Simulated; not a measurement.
Reactions of B$_{2}$FH$_{6}$NSi (`BN(B)[SiH2]F`).

Calculated with an electronic-structure code (gas phase, PBE0-D4/def2-TZVP geometries, no zero-point term in ΔE). CCSD(T)/CBS adds triple-zeta CCSD(T) − MP2 to the extrapolated MP2 energy (def2 sets, frozen cores). This one scheme is used for every species, atoms too. For atomizations the MP2-based limit and the directly extrapolated one differ by several kJ/mol either way, and by 10 to 25 for some Ge, Se and Sn compounds, so smaller differences from it don't rank the levels. DFT in def2-TZVPP. Open shells (•) are unrestricted, without spin–orbit coupling. Spin–orbit coupling would lower the free atoms: a little for B, F, Si. def2 core potentials past Kr. For Br, Te outer-core shells are correlated without core-valence functions, so the limit isn't a true one: a few kJ/mol of doubt a bond, and 10 to 20 or more in all where bonds break to atoms. Scalar relativity is left out up to krypton. Each species was taken in one conformer, which may not be the lowest.

```json
{"reaction": "`BN(B)[SiH2]F` + `CN[SiH2]F` → `BN(C)[SiH2]F` + `BN[SiH2]F`", "CCSD(T)/CBS(def2) (kcal/mol)": "?"}
{"reaction": "`BN(B)[SiH2]F` → 2 B• + F• + 6 H• + N• + Si•", "CCSD(T)/CBS(def2) (kcal/mol)": "?"}
{"reaction": "`BN(B)[SiH2]F` + `O=C[SiH2]Br` → `B[SiH](Br)C=O` + `BN[SiH2]F`", "CCSD(T)/CBS(def2) (kcal/mol)": "25.3"}
{"reaction": "`BN(B)[SiH2]F` + CH₃NH₂ → `BNC` + `BN[SiH2]F`", "CCSD(T)/CBS(def2) (kcal/mol)": "-16.3"}
{"reaction": "`BN(B)[SiH2]F` + CH₄ → `BN(B)[SiH2]C` + H–F", "CCSD(T)/CBS(def2) (kcal/mol)": "35.0"}
{"reaction": "`BN(B)[SiH2]F` + `N[SiH3]` → `F[SiH2]N[SiH3]` + `BNB`", "CCSD(T)/CBS(def2) (kcal/mol)": "-8.8"}
{"reaction": "`BN(B)[SiH2]F` + `C=CN[SiH3]` → `BN([SiH3])C=C` + `BN[SiH2]F`", "CCSD(T)/CBS(def2) (kcal/mol)": "-11.6"}
{"reaction": "`BN(B)[SiH2]F` + `OC[TeH]` → `OC[Te][SiH2]F` + `BNB`", "CCSD(T)/CBS(def2) (kcal/mol)": "-3.8"}
{"reaction": "`BN(B)[SiH2]F` + `CCO` → `BOCC` + `BN[SiH2]F`", "CCSD(T)/CBS(def2) (kcal/mol)": "-15.0"}
{"reaction": "`BN(B)[SiH2]F` + `CCN[SiH3]` → `BN([SiH3])CC` + `BN[SiH2]F`", "CCSD(T)/CBS(def2) (kcal/mol)": "?"}
```

Question: Fill in the missing values. (Best estimate.)

Answer: The calculation gave: `BN(B)[SiH2]F` + `CN[SiH2]F` → `BN(C)[SiH2]F` + `BN[SiH2]F`: -11.5 kcal/mol; `BN(B)[SiH2]F` → 2 B• + F• + 6 H• + N• + Si•: +972.8 kcal/mol; `BN(B)[SiH2]F` + `CCN[SiH3]` → `BN([SiH3])CC` + `BN[SiH2]F`: -13.9 kcal/mol.

Largest T1 diagnostic: 0.014, for B•.

Wall-clock times of runs on species here (2 to 15 atoms): PBE0-D4/def2-TZVPP single point (22 runs), 0.15 to 10 s each on 2 to 4 threads, plus one NVIDIA H100 GPU for one of the runs; PBE0-D4/def2-TZVP relaxation (22 runs), 0.76 s to 1.7 min each on 2 to 4 threads, plus one NVIDIA H100 GPU for 3 of the runs; CCSD(T)/def2-TZVPP single point (22 runs), 0.25 s to 24 min each on 2 to 4 threads, plus one NVIDIA H100 GPU for 4 of the runs; PBE0-D4/def2-TZVP vibrational analysis (21 runs), 1.2 s to 7.2 min each on 2 to 4 threads, plus one NVIDIA H100 GPU for 3 of the runs. They ran on various AMD EPYC, Arm Neoverse and Intel Xeon processors (where recorded). Some hosts and some GPUs were shared with other jobs. The program was a development build.
